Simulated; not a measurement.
Results of a calculation; reference values are marked as such.
Ionisation ladder of neptunium, from Np66+ to Np87+. Each ion is in the ground configuration listed by NIST, and IE = E(next ion) - E(this ion). Code: a radial shooting solver on a logarithmic mesh with Libxc functionals. Model: Dirac Kohn-Sham, BLYP, spin-unpolarised, spherical densities, finite nucleus; open shells fill j = l - 1/2 first; Fermi nuclear charge, rms radius 5.7436 fm.

species  configuration  E (hartree)  IE, Delta-SCF (eV)  -e(HOMO) (eV)   HOMO  <r> HOMO (bohr)  IE, NIST (eV)    kind  error (eV)
Np66+         [Ar] 3d9  -24777.9685              7784.1         7697.1  3d5/2            0.133           7770  theory       +14.1
Np67+         [Ar] 3d8  -24491.9084              7959.0         7871.3  3d5/2            0.132           7950  theory        +9.0
Np68+         [Ar] 3d7  -24199.4224              8135.2         8046.9  3d5/2            0.131           8130  theory        +5.2
Np69+         [Ar] 3d6  -23900.4586              8312.9         8223.8  3d5/2            0.131           8310  theory        +2.9
Np70+         [Ar] 3d5  -23594.9660              8491.9         8402.2  3d5/2            0.130           8480  theory       +11.9
Np71+         [Ar] 3d4  -23282.8947              8897.1         8803.5  3d3/2            0.124           8890  theory        +7.1
Np72+         [Ar] 3d3  -22955.9306              9085.4         8991.0  3d3/2            0.124           9070  theory       +15.4
Np73+         [Ar] 3d2  -22622.0482              9275.0         9180.0  3d3/2            0.123           9270  theory        +5.0
Np74+         [Ar] 3d1  -22281.1977              9465.9         9370.3  3d3/2            0.122           9450  theory       +15.9
Np75+             [Ar]  -21933.3310              9989.2         9907.7  3p3/2            0.143           9970  theory       +19.2
Np76+     [Ne] 3s2 3p5  -21566.2337             10152.5        10070.8  3p3/2            0.142          10130  theory       +22.5
Np77+     [Ne] 3s2 3p4  -21193.1367             10316.1        10234.2  3p3/2            0.142          10300  theory       +16.1
Np78+     [Ne] 3s2 3p3  -20814.0280             10479.8        10397.9  3p3/2            0.141          10470  theory        +9.8
Np79+     [Ne] 3s2 3p2  -20428.9026             11782.4        11690.2  3p1/2            0.126          11730  theory       +52.4
Np80+     [Ne] 3s2 3p1  -19995.9073             11966.6        11874.6  3p1/2            0.125          11930  theory       +36.6
Np81+         [Ne] 3s2  -19556.1422             12368.9        12285.3  3s1/2            0.134          12320  theory       +48.9
Np82+         [Ne] 3s1  -19101.5925             12533.2        12451.9  3s1/2            0.134          12500  theory       +33.2
Np83+             [Ne]  -18641.0069               25932          25715  2p3/2           0.0542          25870  theory       +61.9
Np84+     [He] 2s2 2p5  -17688.0288               26367          26149  2p3/2           0.0539          26300  theory       +67.3
Np85+     [He] 2s2 2p4  -16719.0499               26804          26585  2p3/2           0.0537          26770  theory       +34.0
Np86+     [He] 2s2 2p3  -15734.0203               27242          27023  2p3/2           0.0534          27210  theory       +31.5
Np87+     [He] 2s2 2p2  -14732.9120               32074          31804  2p1/2           0.0435          31910  theory      +163.6

Reference values: NIST Atomic Spectra Database (exp. = measured, semi-emp. = semi-empirical, theory = theoretical value adopted there). The ionisation energy per charge of the ion left behind rises most, in proportion, at Np83+ ([Ne]), from 151.00 to 308.71 eV. Spin polarisation and multiplet splitting are left out, so open shells lie too high by an amount that depends on their filling.

Beside tabulated values, note that spin-unpolarised runs miss the spin-polarisation part of the exchange energy of open shells.

Cost: 23 timed runs behind this took 0.03 to 0.08 s of wall time each (median 0.06 s), on one thread (processor not recorded).
